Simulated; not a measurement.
The numbers below are computed, except where a source is named.
Species: Rg. Configuration: [Rn] 5f14 6d10 7s1 (a chosen configuration; the ground configuration is not known).

Level of theory: Dirac Kohn-Sham, LDA (Slater exchange, Perdew-Zunger correlation), spin-unpolarised, spherical densities, finite nucleus; Fermi nuclear charge, rms radius 6.05 fm (estimated from 0.836 A^(1/3) + 0.57 fm) (a radial shooting solver on a logarithmic mesh with Libxc functionals).

Energy parts (eV):
part                       energy
total                 -1256491.36
kinetic                1773960.24
electron-nucleus      -3462548.24
Hartree                 450273.51
exchange-correlation    -18176.88

Orbitals (lengths in bohr, moments of r in powers of bohr; r(90%) holds 90 % of the orbital's charge):
orbital	occ.	eigenvalue (eV)	<r>	r(90%)	<r^4>
1s1/2	2	-186580.0	0.01000	0.0190	6.641e-08
2s1/2	2	-37729.65	0.04102	0.0663	8.010e-06
2p1/2	2	-36779.63	0.03188	0.0559	4.179e-06
2p3/2	4	-26492.08	0.04509	0.0735	0.00001223
3s1/2	2	-10072.77	0.1086	0.162	0.0002884
3p1/2	2	-9600.394	0.1004	0.154	0.0002323
3p3/2	4	-7119.614	0.1239	0.186	0.0005031
3d3/2	4	-6367.591	0.1056	0.165	0.0003031
3d5/2	6	-5938.224	0.1121	0.173	0.0003689
4s1/2	2	-2852.765	0.2331	0.335	0.005435
4p1/2	2	-2620.916	0.2285	0.332	0.005229
4p3/2	4	-1916.979	0.2717	0.392	0.01018
4d3/2	4	-1552.781	0.2631	0.389	0.009671
4d5/2	6	-1437.895	0.2747	0.404	0.01136
4f5/2	6	-959.1981	0.2540	0.387	0.009375
4f7/2	8	-925.5309	0.2594	0.394	0.01010
5s1/2	2	-727.1329	0.4619	0.651	0.07936
5p1/2	2	-623.7068	0.4695	0.666	0.08675
5p3/2	4	-422.9771	0.5553	0.787	0.1689
5d3/2	4	-271.6116	0.5887	0.849	0.2267
5d5/2	6	-243.0555	0.6148	0.887	0.2696
5f5/2	6	-65.6940	0.7235	1.09	0.6330
5f7/2	8	-59.8561	0.7414	1.12	0.7036
6s1/2	2	-125.2165	0.9540	1.34	1.448
6p1/2	2	-88.6220	1.022	1.45	1.973
6p3/2	4	-48.4399	1.266	1.82	4.792
6d3/2	4	-8.4350	1.760	2.70	24.76
6d5/2	6	-5.6871	1.944	3.04	40.12
7s1/2	1	-8.6750	2.572	3.80	90.77
7p1/2	0	-2.5989	3.469	5.36	367.3
7p3/2	0	-0.6599	5.244	8.37	2369

The highest occupied level is 6d5/2 at -5.687 eV. The electron density at the nucleus is 3.183e+07 e/bohr^3. Summed over all electrons, <r^2> = 78.77 bohr^2, which gives a Langevin (diamagnetic) susceptibility term of -62.4 x 10^-6 cm^3/mol.

Time and hardware: the calculation behind this took 0.21 s (wall time) on one thread (processor not recorded).
